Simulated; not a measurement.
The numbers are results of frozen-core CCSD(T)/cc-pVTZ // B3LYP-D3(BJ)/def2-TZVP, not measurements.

Input:
```yaml
crystal:
  periodic: [false, false, false]
  atoms:
    - { symbol: O, position_ang: [0.27334, -1.002942, 0.938953] }
    - { symbol: Si, position_ang: [1.154013, 0.378954, 0.778395] }
    - { symbol: Si, position_ang: [-0.36828, 1.621278, -0.304934] }
    - { symbol: Si, position_ang: [-0.893218, -0.714524, -0.298363] }
    - { symbol: H, position_ang: [2.358063, 0.325908, 1.654633] }
    - { symbol: H, position_ang: [0.297231, 2.075126, -1.565746] }
    - { symbol: H, position_ang: [-0.601198, -1.599777, -1.449123] }
    - { symbol: H, position_ang: [-2.21995, -1.084022, 0.246183] }
basis:
  gaussian: { orbitals: cc-pVTZ }
correlation:
  method: ccsd_t
```

Output:

```
WARN dft: RAYON_NUM_THREADS=2 ignored (pool sized by the plan → 2); use --threads N
Functional definition: HF
1100 factors; integrals over basis functions are off by at most 1.3e-3 eV
mean field evaluation 1: about -25684.9981 eV, gradient 3.8e1 eV
mean field evaluation 2: about -25685.4084 eV, gradient 3.8e1 eV
mean field evaluation 4: about -25688.7680 eV, gradient 3.7e0 eV
mean field evaluation 8: about -25688.8485 eV, gradient 2.8e-1 eV
mean field evaluation 16: about -25688.8495 eV, gradient 1.8e-6 eV
mean field -25688.84953377 eV, -944.0478078385 hartree, gradient 1.8e-6 eV, S^2 0.000000; 0 other end points of the search recorded, 0 dependent functions left out; unrestricted orbitals would lower it
16 core orbitals not correlated
reference -25688.84953377 eV, -944.0478078385 hartree; 11, 11 occupied and 161, 161 virtual orbitals, 1100 factors
second order -15.98676696 eV of doubles, -0.00000000 eV of singles
cycle   1  -16.38340281 eV  change   -4.0e-1 eV  update   1.2e-1
cycle   2  -16.90864520 eV  change   -5.3e-1 eV  update   4.3e-2
cycle   3  -17.05986716 eV  change   -1.5e-1 eV  update   2.6e-2
cycle   4  -17.04628054 eV  change    1.4e-2 eV  update   9.6e-3
cycle   5  -17.03930528 eV  change    7.0e-3 eV  update   5.2e-3
cycle   6  -17.04133381 eV  change   -2.0e-3 eV  update   2.5e-3
cycle   7  -17.04021849 eV  change    1.1e-3 eV  update   9.9e-4
cycle   8  -17.04050177 eV  change   -2.8e-4 eV  update   5.1e-4
cycle   9  -17.04081479 eV  change   -3.1e-4 eV  update   1.7e-4
cycle  10  -17.04070268 eV  change    1.1e-4 eV  update   7.5e-5
cycle  11  -17.04071751 eV  change   -1.5e-5 eV  update   2.7e-5
cycle  12  -17.04072764 eV  change   -1.0e-5 eV  update   1.1e-5
perturbative correction -0.83608499 eV, -0.0307255567 hartree
Total energy: -25706.72634640 eV, -944.7047685854 hartree
```

Cost: very roughly 90 core-seconds.
